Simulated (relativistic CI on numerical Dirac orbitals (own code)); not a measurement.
Sensitivity of the levels of Md33+ to α and to the nuclear radius

Method of calculation: Dirac-Coulomb-Breit CI, separate exchange-only KLI orbitals for each configuration, derivatives by finite differences, unscaled Slater integrals, QED left out (own radial code, finite nucleus).

CI space (outside the closed core [Kr] 4d10 4f14): 5s²5p⁶, 5s²5p⁵5d, 5s5p⁶5d, 5s²5p⁵5f, 5s5p⁶5f, 5p⁶5d², 5p⁵5d³, 5p⁵5d²5f. Double excitations out of closed p, d and f shells are left out; levels of such configurations are missing from the list, as are those of other unlisted configurations, and high levels can miss mixing partners.

With x = (α/α₀)² − 1 an excitation energy changes as ω = ω₀ + qx; K = 2q/ω₀ is the relative enhancement. Terms are leading LS components, so labels can repeat. The field-shift factor is F = δν/δ⟨r²⟩ for the transition from the lowest level.

Lowest level 5s²5p⁶ ¹S0.

```tsv
Level	ω₀ (cm⁻¹)	q (cm⁻¹)	K	F (GHz/fm²)
5s²5p⁵5d ³P°0	1010588	58400	0.116	81.8
5s²5p⁵5d ³P°1	1041750	67650	0.13	84.1
5s²5p⁵5d ³F°3	1056947	60730	0.115	78.5
5s²5p⁵5d ³D°2	1064698	60700	0.114	82.2
5s²5p⁵5d ³F°4	1210033	239800	0.396	106
5s²5p⁵5d ¹D°2	1225116	239700	0.391	112
5s²5p⁵5d ³D°3	1256957	238100	0.379	115
5s²5p⁵5d ¹P°1	1367636	258800	0.379	87.4
5s²5p⁵5d ³F°2	2062019	1.621e+06	1.57	-1350
5s²5p⁵5d ¹P°1	2174391	1.575e+06	1.45	-1290
5s²5p⁵5d ³P°2	2242380	1.801e+06	1.61	-1310
5s²5p⁵5d ³F°3	2255940	1.798e+06	1.59	-1310
5s²5p⁵5f ³D1	2530211	361200	0.286	-545
```

At this charge energies of transitions that change n are usually good to better than 1 %, and those within a shell (Δn = 0) to a few per cent.
